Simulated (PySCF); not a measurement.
Input for PySCF:
```python
from pyscf import gto, scf, dft, solvent

mol = gto.Mole()
mol.atom = '''
    C    -1.159299   -0.053261    0.364355
    Si    0.557141    0.023935   -0.214422
    H    -1.793332    0.790473    0.048519
    H    -1.687932   -0.989355    0.123706
    H     1.388186   -1.084375    0.371460
    H     1.248897    1.267727    0.272097
'''
mol.basis = '6-31g*'
mol.charge = -1
mol.spin = 1
mol.verbose = 4
mol.build()

mf = dft.UKS(mol)
mf.xc = 'b3lyp'
mf = mf.PCM()
mf.with_solvent.method = 'IEF-PCM'
mf.with_solvent.eps = 19.264
mf.with_solvent.r_probe = 0.5
mf.kernel()
```

**Question.** What total energy does B3LYP/6-31G*, IEF-PCM(2-propanol) (PySCF) give?

**Answer.** -330.0024 Eh

**Question.** What <S^2> does B3LYP/6-31G*, IEF-PCM(2-propanol) give?

**Answer.** 0.757

**Question.** Give the Mulliken (on the basis functions themselves) charges in atom order at the level B3LYP/6-31G*, IEF-PCM(2-propanol).

**Answer.** C1 -0.57, Si2 -0.26, H3 0.07, H4 0.07, H5 -0.15, H6 -0.15

**Question.** What nuclear repulsion energy does B3LYP/6-31G*, IEF-PCM(2-propanol) give?

**Answer.** 49.5521 Eh

**Question.** What is the computed number of basis functions (B3LYP/6-31G*, IEF-PCM(2-propanol))?

**Answer.** 40

These values belong to the state on which the SCF converged, which isn't shown to be the lowest.
